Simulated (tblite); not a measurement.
Species: C2H5ClNO4S2 (charge -1).
Numbering: `[CH3:1][CH2:2][S:3](=[O:4])(=[O:5])[N-:6][S:7](=[O:8])(=[O:9])[Cl:10]` (hydrogens: H11, H12, H13 on C1; H14, H15 on C2)
Bond orders are those of one Lewis drawing.

Computed with GFN2-xTB (tblite), gas phase: L-BFGS steps from a force-field or distance-geometry start until the largest atomic force falls under 0.01 eV/Å.

Step 8: E = -1016.8109 eV
```
atom  x, y, z in Å  |  force x, y, z in eV/Å
C1     -2.3113    0.2242    0.2832    0.095  -0.028  -0.042
C2     -0.8183    0.1567    0.5387   -0.011  -0.006   0.011
S3      0.0405   -0.6721   -0.8435    0.005  -0.201   0.092
O4      0.0594    0.2532   -1.9495    0.034   0.058   0.057
O5     -0.6338   -1.9283   -1.0782   -0.130   0.106  -0.064
N6      1.4969   -1.0135   -0.2945    0.012   0.030  -0.034
S7      2.3461    0.2611   -0.0217    0.133  -0.104   0.079
O8      2.8918    0.9890   -1.1252   -0.064   0.002   0.008
O9      1.9106    1.0340    1.1131   -0.050   0.096  -0.120
Cl10    3.9680   -0.7014    0.7099   -0.097   0.055  -0.032
H11    -2.7103   -0.7858    0.1993    0.030   0.042   0.032
H12    -2.8242    0.7578    1.0898    0.054  -0.088  -0.141
H13    -2.4930    0.7310   -0.6636    0.026   0.028   0.065
H14    -0.3549    1.1368    0.6046   -0.028  -0.030   0.060
H15    -0.5720   -0.4347    1.4158   -0.011   0.040   0.030
```

Step 9: E = -1016.8149 eV
```
atom  x, y, z in Å  |  force x, y, z in eV/Å
C1     -2.3069    0.2241    0.2835    0.049  -0.031  -0.065
C2     -0.8155    0.1559    0.5389   -0.021  -0.008   0.029
S3      0.0437   -0.6765   -0.8432    0.008   0.032   0.042
O4      0.0641    0.2584   -1.9457    0.038  -0.098   0.167
O5     -0.6361   -1.9287   -1.0792   -0.110   0.083  -0.083
N6      1.5009   -1.0163   -0.2922   -0.060  -0.017  -0.085
S7      2.3468    0.2605   -0.0235    0.012  -0.050   0.146
O8      2.8888    0.9892   -1.1266   -0.013   0.019  -0.050
O9      1.9035    1.0363    1.1075    0.001   0.061  -0.135
Cl10    3.9607   -0.7031    0.7072   -0.034   0.051  -0.001
H11    -2.7074   -0.7832    0.2003    0.018  -0.031   0.009
H12    -2.8278    0.7551    1.0841    0.069  -0.045  -0.060
H13    -2.4910    0.7318   -0.6604    0.036   0.043  -0.004
H14    -0.3555    1.1363    0.6092    0.001  -0.010   0.034
H15    -0.5726   -0.4319    1.4180    0.006   0.002   0.055
```

Step 10: E = -1016.8175 eV
```
atom  x, y, z in Å  |  force x, y, z in eV/Å
C1     -2.3036    0.2234    0.2825    0.008  -0.032  -0.061
C2     -0.8143    0.1552    0.5397    0.003  -0.007   0.041
S3      0.0457   -0.6777   -0.8422   -0.060  -0.030   0.077
O4      0.0673    0.2597   -1.9406    0.039  -0.060   0.100
O5     -0.6401   -1.9280   -1.0816   -0.042   0.148  -0.060
N6      1.5027   -1.0180   -0.2922   -0.069  -0.060  -0.074
S7      2.3479    0.2590   -0.0224   -0.031   0.028  -0.015
O8      2.8865    0.9894   -1.1277   -0.010  -0.031  -0.004
O9      1.8995    1.0391    1.1021    0.001   0.067  -0.057
Cl10    3.9560   -0.7029    0.7057    0.020   0.034   0.031
H11    -2.7054   -0.7822    0.2011    0.012  -0.077  -0.015
H12    -2.8283    0.7525    1.0795    0.061  -0.008   0.005
H13    -2.4892    0.7330   -0.6586    0.044   0.045  -0.056
H14    -0.3560    1.1357    0.6125    0.015   0.004   0.019
H15    -0.5730   -0.4301    1.4202    0.010  -0.021   0.069
```

Step 11: E = -1016.8200 eV
```
atom  x, y, z in Å  |  force x, y, z in eV/Å
C1     -2.3007    0.2222    0.2806   -0.023  -0.026  -0.040
C2     -0.8132    0.1545    0.5414    0.018  -0.011   0.057
S3      0.0460   -0.6795   -0.8391   -0.060   0.039   0.039
O4      0.0707    0.2600   -1.9350    0.032  -0.026   0.066
O5     -0.6445   -1.9249   -1.0848   -0.044   0.091  -0.038
N6      1.5031   -1.0202   -0.2936   -0.023  -0.069  -0.021
S7      2.3483    0.2580   -0.0223   -0.111   0.035  -0.098
O8      2.8843    0.9888   -1.1284    0.019  -0.041  -0.020
O9      1.8962    1.0428    1.0966   -0.001   0.053  -0.003
Cl10    3.9524   -0.7021    0.7051    0.054   0.021   0.054
H11    -2.7035   -0.7828    0.2015    0.013  -0.089  -0.041
H12    -2.8274    0.7501    1.0757    0.048   0.015   0.045
H13    -2.4869    0.7348   -0.6582    0.052   0.029  -0.082
H14    -0.3560    1.1353    0.6155    0.023   0.009   0.009
H15    -0.5731   -0.4291    1.4232    0.005  -0.030   0.072
```

Problem. Estimate the geometry and energy of step 12. (The exact step hangs on the optimiser's Hessian estimate; all steps are aligned on step 11, rigid shifts and turns removed.)

Solution. E = -1016.8229 eV, largest force 0.205 eV/Å
```
atom  x, y, z in Å  |  force x, y, z in eV/Å
C1     -2.2976    0.2203    0.2776   -0.046  -0.013  -0.002
C2     -0.8115    0.1536    0.5448    0.015  -0.010   0.069
S3      0.0457   -0.6806   -0.8345   -0.047   0.052   0.016
O4      0.0763    0.2603   -1.9264    0.019   0.065  -0.011
O5     -0.6506   -1.9196   -1.0895   -0.056   0.022  -0.006
N6      1.5036   -1.0244   -0.2954    0.011  -0.064   0.041
S7      2.3458    0.2569   -0.0240   -0.121   0.059  -0.155
O8      2.8820    0.9875   -1.1305    0.029  -0.066  -0.023
O9      1.8913    1.0483    1.0891   -0.006   0.015   0.023
Cl10    3.9484   -0.7009    0.7051    0.066   0.022   0.068
H11    -2.7006   -0.7852    0.2010    0.019  -0.071  -0.071
H12    -2.8259    0.7474    1.0717    0.035   0.026   0.064
H13    -2.4826    0.7377   -0.6593    0.063  -0.008  -0.081
H14    -0.3555    1.1349    0.6199    0.023   0.004   0.002
H15    -0.5731   -0.4282    1.4286   -0.005  -0.032   0.064
```

The energy changes by -0.0029 eV. The first-order estimate −F·Δx gives -0.0040 eV and the mean of the old and new forces, exact on a quadratic surface, -0.0029 eV. The step makes an angle of 58° with the force vector and moves no atom by more than 0.011 Å.

The cost below is that of the whole relaxation. The run took 1.1 s on one thread, Intel Xeon Platinum 8488C (x86_64), shared host with 96 logical CPUs at a one-minute load of 61.
